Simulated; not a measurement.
Pa2+, configuration [Rn] 5f2 6d1.

All-electron calculation, Dirac Kohn-Sham, exchange-only B88, spin-unpolarised, spherical densities, finite nucleus; open shells are shared between the two j in proportion to 2j + 1; Fermi nuclear charge, rms radius 5.6995 fm. Program: a radial shooting solver on a logarithmic mesh with Libxc functionals.

Energy parts (Ry):
part                    energy
total              -54564.1648
kinetic             66362.9111
electron-nucleus  -140314.8555
Hartree             20317.5746
exchange             -929.7951

Orbitals (lengths in bohr, moments of r in powers of bohr):
[
 {"orbital": "1s1/2", "occ.": "2", "eigenvalue (Ry)": "-8279.620", "<1/r>": "120.1", "<r^2>": "0.0002703"},
 {"orbital": "2s1/2", "occ.": "2", "eigenvalue (Ry)": "-1540.718", "<1/r>": "30.30", "<r^2>": "0.003988"},
 {"orbital": "2p1/2", "occ.": "2", "eigenvalue (Ry)": "-1486.665", "<1/r>": "30.28", "<r^2>": "0.002751"},
 {"orbital": "2p3/2", "occ.": "4", "eigenvalue (Ry)": "-1220.168", "<1/r>": "22.50", "<r^2>": "0.003917"},
 {"orbital": "3s1/2", "occ.": "2", "eigenvalue (Ry)": "-388.0280", "<1/r>": "11.04", "<r^2>": "0.02579"},
 {"orbital": "3p1/2", "occ.": "2", "eigenvalue (Ry)": "-363.1268", "<1/r>": "10.96", "<r^2>": "0.02317"},
 {"orbital": "3p3/2", "occ.": "4", "eigenvalue (Ry)": "-301.9103", "<1/r>": "8.903", "<r^2>": "0.02931"},
 {"orbital": "3d3/2", "occ.": "4", "eigenvalue (Ry)": "-261.7513", "<1/r>": "8.806", "<r^2>": "0.02203"},
 {"orbital": "3d5/2", "occ.": "6", "eigenvalue (Ry)": "-249.2546", "<1/r>": "8.387", "<r^2>": "0.02366"},
 {"orbital": "4s1/2", "occ.": "2", "eigenvalue (Ry)": "-98.70795", "<1/r>": "4.731", "<r^2>": "0.1200"},
 {"orbital": "4p1/2", "occ.": "2", "eigenvalue (Ry)": "-87.46492", "<1/r>": "4.624", "<r^2>": "0.1198"},
 {"orbital": "4p3/2", "occ.": "4", "eigenvalue (Ry)": "-71.59588", "<1/r>": "3.916", "<r^2>": "0.1477"},
 {"orbital": "4d3/2", "occ.": "4", "eigenvalue (Ry)": "-53.48972", "<1/r>": "3.735", "<r^2>": "0.1477"},
 {"orbital": "4d5/2", "occ.": "6", "eigenvalue (Ry)": "-50.56174", "<1/r>": "3.587", "<r^2>": "0.1566"},
 {"orbital": "4f5/2", "occ.": "6", "eigenvalue (Ry)": "-26.78709", "<1/r>": "3.315", "<r^2>": "0.1518"},
 {"orbital": "4f7/2", "occ.": "8", "eigenvalue (Ry)": "-26.03242", "<1/r>": "3.260", "<r^2>": "0.1563"},
 {"orbital": "5s1/2", "occ.": "2", "eigenvalue (Ry)": "-22.37324", "<1/r>": "2.089", "<r^2>": "0.5215"},
 {"orbital": "5p1/2", "occ.": "2", "eigenvalue (Ry)": "-18.04105", "<1/r>": "1.977", "<r^2>": "0.5687"},
 {"orbital": "5p3/2", "occ.": "4", "eigenvalue (Ry)": "-14.34523", "<1/r>": "1.717", "<r^2>": "0.7022"},
 {"orbital": "5d3/2", "occ.": "4", "eigenvalue (Ry)": "-7.98173", "<1/r>": "1.491", "<r^2>": "0.9035"},
 {"orbital": "5d5/2", "occ.": "6", "eigenvalue (Ry)": "-7.43699", "<1/r>": "1.437", "<r^2>": "0.9624"},
 {"orbital": "5f5/2", "occ.": "0.857143", "eigenvalue (Ry)": "-1.04390", "<1/r>": "0.8746", "<r^2>": "2.949"},
 {"orbital": "5f7/2", "occ.": "1.14286", "eigenvalue (Ry)": "-0.99142", "<1/r>": "0.8503", "<r^2>": "3.144"},
 {"orbital": "6s1/2", "occ.": "2", "eigenvalue (Ry)": "-4.19279", "<1/r>": "0.8783", "<r^2>": "2.557"},
 {"orbital": "6p1/2", "occ.": "2", "eigenvalue (Ry)": "-2.95383", "<1/r>": "0.7762", "<r^2>": "3.221"},
 {"orbital": "6p3/2", "occ.": "4", "eigenvalue (Ry)": "-2.35106", "<1/r>": "0.6696", "<r^2>": "4.156"},
 {"orbital": "6d3/2", "occ.": "0.4", "eigenvalue (Ry)": "-0.99321", "<1/r>": "0.4526", "<r^2>": "8.993"},
 {"orbital": "6d5/2", "occ.": "0.6", "eigenvalue (Ry)": "-0.94824", "<1/r>": "0.4339", "<r^2>": "9.716"}
]

The highest occupied level is 6d5/2 at -12.901 eV. For comparison, the ionisation energy in NIST's Atomic Spectra Database is 18.6 eV (semi-empirical). In exact Kohn-Sham theory the highest level is minus the ionisation energy, but local and semilocal functionals leave it too shallow, through self-interaction and a potential that decays too fast; potentials with the right tail come closer.

Beside tabulated values, note that spin-unpolarised runs miss the spin-polarisation part of the exchange energy of open shells.

Timing: the run behind this needed 0.19 s of wall time on one thread (processor not recorded).
